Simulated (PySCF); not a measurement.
PySCF job for B(Cl)(Me)(Et) (C3H8BCl), SMILES C(C)B(Cl)C, M06-2X/def2-TZVP. Geometry optimised at r2SCAN-D4/def2-SVP. One conformer was computed; it need not be the lowest.

```python
import numpy as np
from pyscf import gto, scf, dft, lo
from pyscf.data import radii
from pyscf.prop.polarizability import rks as pol

mol = gto.M(
    atom='''
    B     0.14743399    0.51669177    0.21927448
    Cl    0.47341908   -1.08309162    0.93676550
    C     0.69405207    1.77147112    0.97788160
    H     1.79891007    1.74781727    0.96438763
    H     0.41543929    1.74972461    2.04455184
    H     0.36936564    2.72770695    0.54004528
    C    -0.65050553    0.60433345   -1.12558603
    C    -1.08068932   -0.67959391   -1.82728158
    H    -0.04697078    1.24723579   -1.79946298
    H    -1.52772508    1.24780430   -0.90126536
    H    -1.72177003   -1.29355362   -1.17566231
    H    -0.21005485   -1.30062258   -2.09043605
    H    -1.63963167   -0.47427820   -2.75362779
    ''',
    basis='def2-TZVP',
    charge=0,
    spin=0,
    max_memory=1600,
    verbose=4,
)
mf = dft.RKS(mol, xc='m06-2x').density_fit(auxbasis='def2-universal-jkfit')
mf.grids.level = 4
mf.conv_tol = 1e-10
mf.max_cycle = 100
mf.kernel()
mf.analyze()

# [left out here: the lines that compute and print the populations, bond orders and multipoles]
```

Program output:

```
[...]
MO #160 energy= 2.91851640201398   occ= 0
MO #161 energy= 2.96089031864474   occ= 0
MO #162 energy= 3.00853670275874   occ= 0
MO #163 energy= 3.03177201798033   occ= 0
MO #164 energy= 3.06811146355327   occ= 0
MO #165 energy= 3.10311627553837   occ= 0
MO #166 energy= 3.12097428243771   occ= 0
MO #167 energy= 3.14847038807389   occ= 0
MO #168 energy= 3.19474875076587   occ= 0
MO #169 energy= 3.25554797855522   occ= 0
MO #170 energy= 3.27044026212587   occ= 0
MO #171 energy= 3.28669001464885   occ= 0
MO #172 energy= 3.28828721264122   occ= 0
MO #173 energy= 3.31515555652405   occ= 0
MO #174 energy= 3.35881561527145   occ= 0
MO #175 energy= 3.39425948124555   occ= 0
MO #176 energy= 3.40673739524946   occ= 0
MO #177 energy= 3.49582331179181   occ= 0
MO #178 energy= 3.5078169667218    occ= 0
MO #179 energy= 3.51879470160727   occ= 0
MO #180 energy= 3.54380957855929   occ= 0
MO #181 energy= 3.61167218923399   occ= 0
MO #182 energy= 3.64057874058568   occ= 0
MO #183 energy= 3.65466743581382   occ= 0
MO #184 energy= 3.67200607533318   occ= 0
MO #185 energy= 3.67882500960408   occ= 0
MO #186 energy= 3.759143318834     occ= 0
MO #187 energy= 3.77914007716506   occ= 0
MO #188 energy= 3.87686870814423   occ= 0
MO #189 energy= 3.92047453768512   occ= 0
MO #190 energy= 3.93517572105642   occ= 0
MO #191 energy= 4.00944291558581   occ= 0
MO #192 energy= 4.151549844405     occ= 0
MO #193 energy= 4.19345552653756   occ= 0
MO #194 energy= 4.28512567477127   occ= 0
MO #195 energy= 4.32126228820509   occ= 0
MO #196 energy= 4.36371235766333   occ= 0
MO #197 energy= 4.39587828262495   occ= 0
MO #198 energy= 4.44400337511913   occ= 0
MO #199 energy= 4.49998536398082   occ= 0
MO #200 energy= 4.53980801097141   occ= 0
MO #201 energy= 4.74205716872055   occ= 0
MO #202 energy= 10.8547889044577   occ= 0
MO #203 energy= 10.9835139580089   occ= 0
MO #204 energy= 11.3902888445296   occ= 0
MO #205 energy= 14.9301615094148   occ= 0
MO #206 energy= 22.3729737915591   occ= 0
MO #207 energy= 22.4210311235665   occ= 0
MO #208 energy= 22.5854246714022   occ= 0
MO #209 energy= 25.3825487408845   occ= 0
 ** Mulliken pop on meta-lowdin orthogonal AOs  **
 ** Mulliken pop  **
pop of  0 B 1s            1.99978
pop of  0 B 2s            0.82753
pop of  0 B 3s            0.00460
pop of  0 B 4s            0.00013
pop of  0 B 5s            0.00030
pop of  0 B 2px           0.44328
pop of  0 B 2py           0.74105
pop of  0 B 2pz           0.70620
pop of  0 B 3px           0.00315
pop of  0 B 3py           0.00799
pop of  0 B 3pz           0.00537
pop of  0 B 4px           0.00015
pop of  0 B 4py           0.00046
pop of  0 B 4pz           0.00026
pop of  0 B 3dxy          0.00235
pop of  0 B 3dyz          0.00195
pop of  0 B 3dz^2         0.00131
pop of  0 B 3dxz          0.00112
pop of  0 B 3dx2-y2       0.00185
pop of  0 B 4dxy          0.00018
pop of  0 B 4dyz          0.00044
pop of  0 B 4dz^2         0.00018
pop of  0 B 4dxz          0.00014
pop of  0 B 4dx2-y2       0.00017
pop of  0 B 4f-3          0.00039
pop of  0 B 4f-2          0.00023
pop of  0 B 4f-1          0.00024
pop of  0 B 4f+0          0.00030
pop of  0 B 4f+1          0.00030
pop of  0 B 4f+2          0.00058
pop of  0 B 4f+3          0.00042
pop of  1 Cl 1s           1.99999
pop of  1 Cl 2s           1.99975
pop of  1 Cl 3s           1.81264
pop of  1 Cl 4s           0.00297
pop of  1 Cl 5s           0.00022
pop of  1 Cl 2px          1.99998
pop of  1 Cl 2py          1.99997
pop of  1 Cl 2pz          1.99998
pop of  1 Cl 3px          1.85312
pop of  1 Cl 3py          1.58431
pop of  1 Cl 3pz          1.85248
pop of  1 Cl 4px          0.00112
pop of  1 Cl 4py          0.00320
pop of  1 Cl 4pz          0.00245
pop of  1 Cl 5px          0.00005
pop of  1 Cl 5py          0.00007
pop of  1 Cl 5pz          0.00008
pop of  1 Cl 6px          0.00006
pop of  1 Cl 6py          0.00009
pop of  1 Cl 6pz          0.00011
pop of  1 Cl 3dxy         0.00282
pop of  1 Cl 3dyz         0.00501
pop of  1 Cl 3dz^2        0.00151
pop of  1 Cl 3dxz         0.00053
pop of  1 Cl 3dx2-y2      0.00480
pop of  1 Cl 4dxy         0.00008
pop of  1 Cl 4dyz         0.00011
pop of  1 Cl 4dz^2        0.00010
pop of  1 Cl 4dxz         0.00004
pop of  1 Cl 4dx2-y2      0.00009
pop of  1 Cl 4f-3         0.00020
pop of  1 Cl 4f-2         0.00011
pop of  1 Cl 4f-1         0.00016
pop of  1 Cl 4f+0         0.00015
pop of  1 Cl 4f+1         0.00001
pop of  1 Cl 4f+2         0.00028
pop of  1 Cl 4f+3         0.00019
pop of  2 C 1s            1.99995
pop of  2 C 2s            1.02662
pop of  2 C 3s            0.00182
pop of  2 C 4s            0.00120
pop of  2 C 5s            0.00003
pop of  2 C 2px           1.12808
pop of  2 C 2py           1.15128
pop of  2 C 2pz           1.13799
pop of  2 C 3px           0.00131
pop of  2 C 3py           0.00234
pop of  2 C 3pz           0.00177
pop of  2 C 4px           0.00019
pop of  2 C 4py           0.00043
pop of  2 C 4pz           0.00030
pop of  2 C 3dxy          0.00040
pop of  2 C 3dyz          0.00078
pop of  2 C 3dz^2         0.00089
pop of  2 C 3dxz          0.00032
pop of  2 C 3dx2-y2       0.00100
pop of  2 C 4dxy          0.00007
pop of  2 C 4dyz          0.00011
pop of  2 C 4dz^2         0.00036
pop of  2 C 4dxz          0.00007
pop of  2 C 4dx2-y2       0.00038
pop of  2 C 4f-3          0.00004
pop of  2 C 4f-2          0.00003
pop of  2 C 4f-1          0.00003
pop of  2 C 4f+0          0.00063
pop of  2 C 4f+1          0.00032
pop of  2 C 4f+2          0.00026
pop of  2 C 4f+3          0.00066
pop of  3 H 1s            0.85361
pop of  3 H 2s            0.00381
pop of  3 H 3s            0.00225
pop of  3 H 2px           0.00063
pop of  3 H 2py           0.00004
pop of  3 H 2pz           0.00005
pop of  4 H 1s            0.85735
pop of  4 H 2s            0.00396
pop of  4 H 3s            0.00230
pop of  4 H 2px           0.00006
pop of  4 H 2py           0.00002
pop of  4 H 2pz           0.00061
pop of  5 H 1s            0.87592
pop of  5 H 2s            0.00352
pop of  5 H 3s            0.00218
pop of  5 H 2px           0.00007
pop of  5 H 2py           0.00054
pop of  5 H 2pz           0.00010
pop of  6 C 1s            1.99995
pop of  6 C 2s            1.00168
pop of  6 C 3s            0.00167
pop of  6 C 4s            0.00077
pop of  6 C 5s            0.00002
pop of  6 C 2px           1.10762
pop of  6 C 2py           1.05364
pop of  6 C 2pz           1.13158
pop of  6 C 3px           0.00130
pop of  6 C 3py           0.00209
pop of  6 C 3pz           0.00144
pop of  6 C 4px           0.00024
pop of  6 C 4py           0.00041
pop of  6 C 4pz           0.00029
pop of  6 C 3dxy          0.00104
pop of  6 C 3dyz          0.00066
pop of  6 C 3dz^2         0.00036
pop of  6 C 3dxz          0.00062
pop of  6 C 3dx2-y2       0.00036
pop of  6 C 4dxy          0.00027
pop of  6 C 4dyz          0.00036
pop of  6 C 4dz^2         0.00018
pop of  6 C 4dxz          0.00021
pop of  6 C 4dx2-y2       0.00010
pop of  6 C 4f-3          0.00033
pop of  6 C 4f-2          0.00050
pop of  6 C 4f-1          0.00005
pop of  6 C 4f+0          0.00013
pop of  6 C 4f+1          0.00045
pop of  6 C 4f+2          0.00022
pop of  6 C 4f+3          0.00006
pop of  7 C 1s            1.99995
pop of  7 C 2s            1.02328
pop of  7 C 3s            0.00189
pop of  7 C 4s            0.00083
pop of  7 C 5s            0.00002
pop of  7 C 2px           1.12120
pop of  7 C 2py           1.05504
pop of  7 C 2pz           1.10528
pop of  7 C 3px           0.00192
pop of  7 C 3py           0.00216
pop of  7 C 3pz           0.00238
pop of  7 C 4px           0.00023
pop of  7 C 4py           0.00028
pop of  7 C 4pz           0.00037
pop of  7 C 3dxy          0.00098
pop of  7 C 3dyz          0.00092
pop of  7 C 3dz^2         0.00053
pop of  7 C 3dxz          0.00104
pop of  7 C 3dx2-y2       0.00044
pop of  7 C 4dxy          0.00024
pop of  7 C 4dyz          0.00014
pop of  7 C 4dz^2         0.00018
pop of  7 C 4dxz          0.00026
pop of  7 C 4dx2-y2       0.00006
pop of  7 C 4f-3          0.00030
pop of  7 C 4f-2          0.00066
pop of  7 C 4f-1          0.00005
pop of  7 C 4f+0          0.00009
pop of  7 C 4f+1          0.00043
pop of  7 C 4f+2          0.00015
pop of  7 C 4f+3          0.00004
pop of  8 H 1s            0.86961
pop of  8 H 2s            0.00360
pop of  8 H 3s            0.00219
pop of  8 H 2px           0.00020
pop of  8 H 2py           0.00025
pop of  8 H 2pz           0.00033
pop of  9 H 1s            0.86755
pop of  9 H 2s            0.00361
pop of  9 H 3s            0.00219
pop of  9 H 2px           0.00045
pop of  9 H 2py           0.00025
pop of  9 H 2pz           0.00009
pop of  10 H 1s           0.88263
pop of  10 H 2s           0.00364
pop of  10 H 3s           0.00230
pop of  10 H 2px          0.00024
pop of  10 H 2py          0.00028
pop of  10 H 2pz          0.00024
pop of  11 H 1s           0.88349
pop of  11 H 2s           0.00362
pop of  11 H 3s           0.00229
pop of  11 H 2px          0.00040
pop of  11 H 2py          0.00029
pop of  11 H 2pz          0.00007
pop of  12 H 1s           0.88587
pop of  12 H 2s           0.00361
pop of  12 H 3s           0.00222
pop of  12 H 2px          0.00020
pop of  12 H 2py          0.00006
pop of  12 H 2pz          0.00050
 [note: PySCF takes these on meta-Lowdin orbitals]
 ** Mulliken atomic charges  **
charge of    0B =      0.24763
charge of    1Cl =     -0.12879
charge of    2C =     -0.45966
charge of    3H =      0.13961
charge of    4H =      0.13570
charge of    5H =      0.11768
charge of    6C =     -0.30860
charge of    7C =     -0.32131
charge of    8H =      0.12381
charge of    9H =      0.12586
charge of   10H =      0.11067
charge of   11H =      0.10984
charge of   12H =      0.10756
Dipole moment(X, Y, Z, Debye): -0.27650,  1.48109, -0.65724
Mulliken charges [ 0.1783 -0.1559 -0.4669  0.1604  0.1587  0.1399 -0.3402 -0.417   0.1529
  0.1535  0.1478  0.1477  0.1409] spin [0. 0. 0. 0. 0. 0. 0. 0. 0. 0. 0. 0. 0.]
lowdin charges [-0.8684  0.5435 -0.2785  0.1612  0.155   0.1434 -0.2644 -0.3144  0.1747
  0.1771  0.1257  0.1258  0.1194] spin [0. 0. 0. 0. 0. 0. 0. 0. 0. 0. 0. 0. 0.]
meta_lowdin charges [ 0.2476 -0.1288 -0.4597  0.1396  0.1357  0.1177 -0.3086 -0.3213  0.1238
  0.1259  0.1107  0.1098  0.1076] spin [0. 0. 0. 0. 0. 0. 0. 0. 0. 0. 0. 0. 0.]
IAO charges [ 0.3047 -0.1202 -0.5791  0.1692  0.1656  0.1465 -0.4061 -0.4032  0.1532
  0.1552  0.1391  0.1383  0.1368] spin [0. 0. 0. 0. 0. 0. 0. 0. 0. 0. 0. 0. 0.]
bond order B1-Cl2: Mayer 1.305, Wiberg (Lowdin) 2.046
bond order B1-C3: Mayer 1.025, Wiberg (Lowdin) 1.355
bond order Cl2-C3: Mayer -0.027, Wiberg (Lowdin) 0.114
bond order B1-H4: Mayer 0.028, Wiberg (Lowdin) 0.137
bond order C3-H4: Mayer 0.935, Wiberg (Lowdin) 0.842
bond order B1-H5: Mayer 0.016, Wiberg (Lowdin) 0.128
bond order C3-H5: Mayer 0.946, Wiberg (Lowdin) 0.853
bond order B1-H6: Mayer -0.008, Wiberg (Lowdin) 0.117
bond order C3-H6: Mayer 0.962, Wiberg (Lowdin) 0.864
bond order B1-C7: Mayer 1.065, Wiberg (Lowdin) 1.276
bond order Cl2-C7: Mayer -0.024, Wiberg (Lowdin) 0.105
bond order C3-C7: Mayer -0.021, Wiberg (Lowdin) 0.125
bond order B1-C8: Mayer -0.008, Wiberg (Lowdin) 0.187
bond order C7-C8: Mayer 0.940, Wiberg (Lowdin) 1.272
bond order B1-H9: Mayer 0.022, Wiberg (Lowdin) 0.135
bond order C7-H9: Mayer 0.933, Wiberg (Lowdin) 0.785
bond order B1-H10: Mayer 0.028, Wiberg (Lowdin) 0.139
bond order C7-H10: Mayer 0.928, Wiberg (Lowdin) 0.781
bond order C8-H11: Mayer 0.973, Wiberg (Lowdin) 0.903
bond order C8-H12: Mayer 0.974, Wiberg (Lowdin) 0.903
bond order C8-H13: Mayer 0.975, Wiberg (Lowdin) 0.909
dipole / D [-0.2765  1.4811 -0.6572] traceless quadrupole (Buckingham) / D A [[ 1.0074  0.4695 -0.9289]
 [ 0.4695 -0.6294  0.8827]
 [-0.9289  0.8827 -0.378 ]]
ESP charges [ 0.4451 -0.2205 -0.722   0.1861  0.1852  0.1575 -0.0294 -0.3636  0.0411
  0.0435  0.0905  0.0893  0.0972]
Isotropic polarizability 62.0081808916
Polarizability anisotropy 11.4560253332
 [note: in bohr^3. PySCF takes this from the diagonal elements only, so it depends on the axes; with the off-diagonal ones (xy 0.82, xz 7.34, yz -0.44) the true anisotropy is larger]
```

The run converged.
